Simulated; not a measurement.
Values are calculated unless marked as measured or tabulated.
All-electron atom: Ra4+ in [Hg] 6p4.

Code: a radial shooting solver on a logarithmic mesh with Libxc functionals. Model: Dirac Kohn-Sham, exchange-only LDA, spin-unpolarised, spherical densities, point nucleus; open shells fill j = l - 1/2 first.

Energy parts (hartree):
total: -25024.9354
kinetic: 30020.0501
electron-nucleus: -63957.9992
Hartree: 9331.3770
exchange: -418.3633

Orbitals (lengths in bohr, moments of r in powers of bohr; r(max) is where P^2 peaks; r(90%) holds 90 % of the orbital's charge):
| orbital | occ. | eigenvalue (hartree) | r(90%) | <1/r> | r(max) | <r> |
|---|---|---|---|---|---|---|
| 1s1/2 | 2 | -3821.154 | 0.0268 | 113.7 | 0.008776 | 0.01456 |
| 2s1/2 | 2 | -702.5886 | 0.0953 | 28.47 | 0.05189 | 0.06045 |
| 2p1/2 | 2 | -676.5899 | 0.0829 | 28.38 | 0.03743 | 0.04922 |
| 2p3/2 | 4 | -563.6438 | 0.0957 | 21.64 | 0.04587 | 0.05891 |
| 3s1/2 | 2 | -175.1889 | 0.232 | 10.39 | 0.1462 | 0.1573 |
| 3p1/2 | 2 | -163.3909 | 0.224 | 10.30 | 0.1357 | 0.1481 |
| 3p3/2 | 4 | -137.6850 | 0.248 | 8.519 | 0.1526 | 0.1656 |
| 3d3/2 | 4 | -118.6795 | 0.223 | 8.424 | 0.1177 | 0.1432 |
| 3d5/2 | 6 | -113.3476 | 0.229 | 8.050 | 0.1222 | 0.1484 |
| 4s1/2 | 2 | -43.90687 | 0.493 | 4.444 | 0.3265 | 0.3438 |
| 4p1/2 | 2 | -38.67407 | 0.498 | 4.333 | 0.3229 | 0.3431 |
| 4p3/2 | 4 | -32.12031 | 0.548 | 3.717 | 0.3564 | 0.3789 |
| 4d3/2 | 4 | -23.69273 | 0.561 | 3.533 | 0.3451 | 0.3781 |
| 4d5/2 | 6 | -22.47580 | 0.577 | 3.401 | 0.3549 | 0.3891 |
| 4f5/2 | 6 | -11.43213 | 0.602 | 3.112 | 0.3055 | 0.3851 |
| 4f7/2 | 8 | -11.12955 | 0.610 | 3.062 | 0.3099 | 0.3907 |
| 5s1/2 | 2 | -10.15745 | 1.04 | 1.933 | 0.6891 | 0.7316 |
| 5p1/2 | 2 | -8.20703 | 1.10 | 1.818 | 0.7133 | 0.7671 |
| 5p3/2 | 4 | -6.75704 | 1.21 | 1.592 | 0.7865 | 0.8489 |
| 5d3/2 | 4 | -3.92984 | 1.43 | 1.357 | 0.8675 | 0.9760 |
| 5d5/2 | 6 | -3.72345 | 1.48 | 1.309 | 0.8930 | 1.007 |
| 6s1/2 | 2 | -2.50586 | 2.31 | 0.8099 | 1.501 | 1.629 |
| 6p1/2 | 2 | -1.95851 | 2.58 | 0.7201 | 1.648 | 1.813 |
| 6p3/2 | 2 | -1.71254 | 2.85 | 0.6405 | 1.830 | 2.006 |

The highest occupied level is 6p3/2 at -46.601 eV. The density falls to 0.001 e/bohr^3 at r = 3.55 bohr.

Timing: the run behind this took 0.2 s on one thread (processor not recorded).
